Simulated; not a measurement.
Series (H2AlX)3: binding per atom (eV) at several levels, gas phase, relaxed structures. Binding counts from free atoms in the multiplicity of their measured ground term, without zero-point energy. A dash marks a value that wasn't run or was left out as unsound. The structures are stationary points that may keep the symmetry of their start.

| species | state | geometry | HF/6-31G | PBE-D4/def2-SVP | PBE-D4/def2-TZVP | B3LYP-D4/6-31G | B3LYP-D4/def2-TZVP | r2SCAN0-D4/def2-TZVP |
| --- | --- | --- | --- | --- | --- | --- | --- | --- |
| (H2Al-mu-H)3 (Al3H9) | singlet | r2SCAN-D4/def2-SVP | – | 2.37 | 2.37 | – | 2.41 | 2.44 |
| (H2Al-mu-OH)3 (Al3O3H9) | singlet | PBE-D4/def2-SVP | 2.36 | 3.44 | 3.41 | 3.24 | 3.43 | 3.40 |
| (H2Al-mu-OMe)3 (C3H15Al3O3) | singlet | PBE-D4/def2-SVP | 2.57 | 3.73 | 3.69 | 3.55 | 3.68 | 3.64 |
| (H2Al-mu-NHMe)3 (C3H18Al3N3) | singlet | PBE-D4/def2-SVP | 2.43 | 3.61 | 3.58 | 3.45 | – | – |

Timing: 37 timed runs behind this (inputs of 12 to 27 atoms) took 0.5 s to 2 min of wall time each (median 6.5 s), on 4 threads of AMD EPYC 7B13 or Arm Neoverse V2. The hosts were shared with other jobs. The program was a development build.
